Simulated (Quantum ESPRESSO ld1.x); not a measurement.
Values are calculated unless marked as measured or tabulated.
U XXXIII, 60 electrons, occupied as [Kr] 4d10 4f14. Level of theory: scalar-relativistic Kohn-Sham, LDA (Slater exchange, Perdew-Zunger correlation), spin-polarised, spherical densities, point nucleus (ld1.x of Quantum ESPRESSO 7.5).

Unscreened Slater integrals over Kohn-Sham orbitals (hartree). They are taken over the spin-up orbitals.

integral,value
"F0(4f,4f)",2.6771
"F2(4f,4f)",1.3976
"F4(4f,4f)",0.90665
"F6(4f,4f)",0.66153
"F0(4f,4d)",2.6015
"F2(4f,4d)",1.2990
"F4(4f,4d)",0.84356
"G1(4f,4d)",1.4027
"G3(4f,4d)",0.94210
"G5(4f,4d)",0.68441
"F0(4f,4p)",2.6371
"F2(4f,4p)",1.3363
"G2(4f,4p)",1.1094
"G4(4f,4p)",0.79819
"F0(4f,4s)",2.7349
"G3(4f,4s)",0.99394
"F0(4d,4d)",2.5686
"F2(4d,4d)",1.3116
"F4(4d,4d)",0.88749
"F0(4d,4p)",2.5995
"F2(4d,4p)",1.3360
"G1(4d,4p)",1.6803
"G3(4d,4p)",1.0664
"F0(4d,4s)",2.6852
"G2(4d,4s)",1.3364
"F0(4p,4p)",2.6369
"F2(4p,4p)",1.3766
"F0(4p,4s)",2.7249
"G1(4p,4s)",1.8257
"F0(4s,4s)",2.8261

Run time: the run behind this needed 0.74 s on one thread (processor not recorded).
